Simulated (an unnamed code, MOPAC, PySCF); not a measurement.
Quantity: isomer energy relative to the lowest isomer of its set, in kcal/mol, for 12 gas-phase cases. Each level is set beside frozen-core CCSD(T)/cc-pVTZ (unnamed code) at the same geometry; that level has limits of its own, so these are differences and not errors against nature. The cases were drawn at random from main-group species without core potentials whose T1 diagnostic is under 0.02 (0.04 for open shells) and whose DFT solution showed no instability where it was tested. HF, MP2 and DFT values come from PySCF or the unnamed code, semi-empirical ones (differences of heats of formation) from MOPAC.

```tsv
case	reference level	PBE-D3(BJ)/def2-TZVP
`CC#CS` against `C=CC=S` (C–C–C–S torsion 180°)	15.4	15.1
`C=C=CS` against `C=CC=S` (C–C–C–S torsion 180°)	17.4	14.2
`[C-]#[N+][CH2]` against `[CH2]C#N`	23.8	23.8
`C/C([SiH3])=C/C#N` against `C/C=C(/[SiH3])C#N`	3.09	2.97
`[CH2]C(C)=O` against `CC[C]=O` (C–C–C–O torsion 1°)	2.08	1.10
`[SiH3]/C=C/C=C/Cl` (C–C–C–C torsion 180°) against `C=C/C(Cl)=C/[SiH3]` (C–C–C–Cl torsion 0°)	0.94	0.23
`N[SiH2][SiH2][SiH2]O` against `N[Si@@H](O)[SiH2][SiH3]`	7.43	7.89
`C=C=CF` against `C#CCF`	0.33	-5.31
`C=CN=C` (C–C–N–C torsion 180°) against `CCC#N`	28.4	23.4
`C=C(C#N)C[SiH3]` against `C/C=C(/[SiH3])C#N`	3.40	4.34
`C/C([SiH3])=C/Cl` against `C/C(Cl)=C/[SiH3]`	3.42	3.25
`C=C([SiH3])/C=C/Cl` (Si–C–C–C torsion 0°) against `C=C/C(Cl)=C/[SiH3]` (C–C–C–Cl torsion 0°)	2.42	2.38
```

Task: How far do PBE and the other levels lie from the reference level over this set, and where does PBE do worst and best?

Result: 
| level | cases | mean signed difference | mean absolute difference | largest |
|---|---|---|---|---|
| B3LYP-D3(BJ)/def2-TZVP | 6 | -0.98 | 1.32 | -3.88 |
| M06-2X/def2-TZVP | 4 | -1.58 | 1.95 | -3.68 |
| PBE-D3(BJ)/def2-TZVP | 12 | -1.23 | 1.47 | -5.64 |
| frozen-core MP2/cc-pVTZ | 12 | +0.91 | 2.05 | +8.15 |
| B3LYP/3-21G | 12 | +1.52 | 2.98 | +7.59 |
| B3LYP/6-311+G** | 12 | -0.64 | 1.21 | -3.26 |
| B3LYP/6-31G* | 12 | -0.44 | 2.01 | -5.71 |
| B3LYP/LANL2DZ | 8 | +2.56 | 2.80 | +11.3 |
| BP86/6-31G* | 12 | -0.67 | 2.28 | -8.10 |
| M06-2X/6-31G* | 12 | -0.29 | 0.86 | -2.60 |
| PBE/6-31G* | 12 | -0.64 | 2.26 | -8.30 |
| SVWN5/6-31G* | 12 | -0.90 | 2.33 | -9.75 |
| frozen-core MP2/6-31G* | 10 | +1.88 | 2.02 | +6.15 |
| HF/3-21G | 10 | +2.77 | 2.77 | +11.2 |
| HF/6-31G* | 10 | +0.95 | 1.82 | +3.75 |
| HF/STO-3G | 10 | +0.30 | 7.22 | +25.6 |
| HF/cc-pVTZ | 12 | -0.81 | 1.88 | -7.87 |
| AM1 | 12 | -3.36 | 4.52 | -20.1 |
| PM3 | 12 | -4.62 | 6.86 | -31.4 |
| PM6 | 12 | -2.67 | 4.67 | -19.3 |
| PM7 | 12 | -3.98 | 6.93 | -19.4 |
PBE-D3(BJ)/def2-TZVP lies farthest off for `C=C=CF` against `C#CCF` (-5.64 kcal/mol); `C=CN=C` (C–C–N–C torsion 180°) against `CCC#N` (-5.02 kcal/mol); `C=C=CS` against `C=CC=S` (C–C–C–S torsion 180°) (-3.21 kcal/mol). It lies closest for `[C-]#[N+][CH2]` against `[CH2]C#N` (+0.04 kcal/mol); `C=C([SiH3])/C=C/Cl` (Si–C–C–C torsion 0°) against `C=C/C(Cl)=C/[SiH3]` (C–C–C–Cl torsion 0°) (-0.04 kcal/mol); `C/C([SiH3])=C/C#N` against `C/C=C(/[SiH3])C#N` (-0.12 kcal/mol).
